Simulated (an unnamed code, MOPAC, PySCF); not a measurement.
Isomers of CH5NSi2. All species are isolated molecules in the gas phase. One relaxed conformer stands for each flexible species; it need not be the lowest. Strings in code marks are SMILES.

Quantity: electronic energy of isomers of CH5NSi2 relative to `C1=N[SiH2][SiH2]1`, in eV. The restricted reference of `[SiH2]=CN=[SiH2]`, `N=C=[SiH][SiH3]`, `C1N=[SiH][SiH2]1`, `C=N[SiH]=[SiH2]`, `N[SiH]=C=[SiH2]`, `N=C1[SiH2][SiH2]1` and `[H]/N=[SiH]/[SiH]=C` is unstable towards unrestricted orbitals. Semi-empirical values (MOPAC) are differences of heats of formation.

Level 1: frozen-core MP2/cc-pVTZ // B3LYP-D3(BJ)/def2-TZVP (unnamed code)
Level 2: M06-2X/6-31G* // B3LYP-D3(BJ)/def2-TZVP (PySCF)
Level 3: PBE/6-31G* // B3LYP-D3(BJ)/def2-TZVP (PySCF)
Level 4: AM1 // B3LYP-D3(BJ)/def2-TZVP (MOPAC)

| species | level 2 | level 3 | level 4 |
|---|---|---|---|
| `C=N[SiH]=[SiH2]` (C–N–Si–Si torsion 168°) | 1.00 | 0.78 | 1.05 |
| `N=C=[SiH][SiH3]` | 1.05 | 0.74 | 1.40 |
| `[H]/N=[SiH]/[SiH]=C` (C–Si–Si–N torsion 180°) | 1.32 | 1.07 | 0.72 |
| `[SiH2]=CN=[SiH2]` (Si–C–N–Si torsion 180°) | 1.72 | 1.48 | -0.001 |
| `[H]/N=[SiH]\C=[SiH2]` (N–Si–C–Si torsion 180°) | 1.01 | 0.93 | -0.149 |
| `C1=[SiH][SiH2]N1` | 0.355 | 0.164 | 0.53 |
| `N[SiH]=C=[SiH2]` | 1.08 | 1.11 | -0.82 |
| `C1N=[SiH][SiH2]1` | 0.98 | 0.76 | 0.78 |
| `C=[SiH]N=[SiH2]` (C–Si–N–Si torsion 32°) | 0.54 | 0.60 | -0.88 |
| `N=C1[SiH2][SiH2]1` | 1.40 | 1.19 | 0.317 |

### Question
What does level 1 give for each?

### Answer

- `C=N[SiH]=[SiH2]` (C–N–Si–Si torsion 168°): 1.06
- `N=C=[SiH][SiH3]`: 1.07
- `[H]/N=[SiH]/[SiH]=C` (C–Si–Si–N torsion 180°): 0.94
- `[SiH2]=CN=[SiH2]` (Si–C–N–Si torsion 180°): 1.64
- `[H]/N=[SiH]\C=[SiH2]` (N–Si–C–Si torsion 180°): 0.60
- `C1=[SiH][SiH2]N1`: 0.45
- `N[SiH]=C=[SiH2]`: 0.73
- `C1N=[SiH][SiH2]1`: 0.78
- `C=[SiH]N=[SiH2]` (C–Si–N–Si torsion 32°): 0.269
- `N=C1[SiH2][SiH2]1`: 1.45
